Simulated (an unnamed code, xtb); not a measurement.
Two structures of FGeH2Si2−

We compare X, a singlet given by its coordinates, with Y, a singlet given by its coordinates. Both are isolated ions in the gas phase, relaxed with PBE-D3(BJ)/def2-SVPD.

X (Å):

```xyz
6

F    -2.4877   -0.3709    1.4606
Ge    1.1457   -0.8179    1.5738
Si   -1.1110   -0.3943    2.4920
Si    0.4540    1.1778    2.5170
H    -1.7651   -1.0421    3.7030
H     0.7457    2.6476    2.8242
```

Close contacts (Å): F1–Si3 1.72, Ge2–Si3 2.47, Ge2–Si4 2.31, Si3–Si4 2.22, Si3–H5 1.52, Si4–H6 1.53.

Y (Å):

```xyz
6

F    -1.2209   -0.8629    1.2604
Ge    1.1181    0.9010    3.5284
Si   -0.9485    0.3837    2.4075
Si    1.6572   -0.8425    2.2294
H    -2.0597    0.0736    3.4028
H    -1.4726    1.5813    1.6248
```

Close contacts (Å): F1–Si3 1.72, Ge2–Si3 2.41, Ge2–Si4 2.24, Si3–Si4 2.89, Si3–H5 1.52, Si3–H6 1.52.

Which of the two would you expect CCSD(T)/def2-SVPD + ΔMP2/def2-TZVPPD electronic energies to favour?

Structure X; the calculation gives E(Y) − E(X) = +3.0 kcal/mol.

The same difference at several levels:

```tsv
level	geometry	E(Y) − E(X) (kcal/mol)	departure from the last row (kcal/mol)	job, with rough time for the two
PBE-D3(BJ)/def2-SVPD	PBE-D3(BJ)/def2-SVPD	+8.2	+5.2	optimisation, 28 s
HF/def2-SVPD	PBE-D3(BJ)/def2-SVPD	+0.9	−2.0	part of the CCSD(T) run
MP2/def2-SVPD	PBE-D3(BJ)/def2-SVPD	+3.7	+0.8	part of the CCSD(T) run
CCSD(T)/def2-SVPD	PBE-D3(BJ)/def2-SVPD	+2.3	−0.7	single point
CCSD(T)/def2-SVPD + ΔMP2/def2-TZVPPD	PBE-D3(BJ)/def2-SVPD	+3.0		single point, 50 s
```

The levels shown agree on the order. The largest departure from CCSD(T)/def2-SVPD + ΔMP2/def2-TZVPPD is that of PBE-D3(BJ)/def2-SVPD, 5.2 kcal/mol. Levels run at GFN2-xTB geometries aren't shown. The last row adds to CCSD(T) the change of the MP2 difference between the two basis sets, here +0.7 kcal/mol.

With harmonic frequencies from PBE-D3(BJ)/def2-SVPD (ideal gas, rigid rotor, one conformer each, 298.15 K, 1 atm): the zero-point term adds +0.8 kcal/mol; ΔH is +3.7 and ΔG +3.2 kcal/mol.

The correlated steps freeze 20 core orbitals; the filled d shell of Ge is correlated, in a basis made for valence electrons. Mirror images aren't counted in ΔG. Run with the unnamed code; the last row on 2 threads of Intel(R) Xeon(R) Platinum 8259CL CPU @ 2.50GHz (Skylake/Cascade Lake) on a shared host.
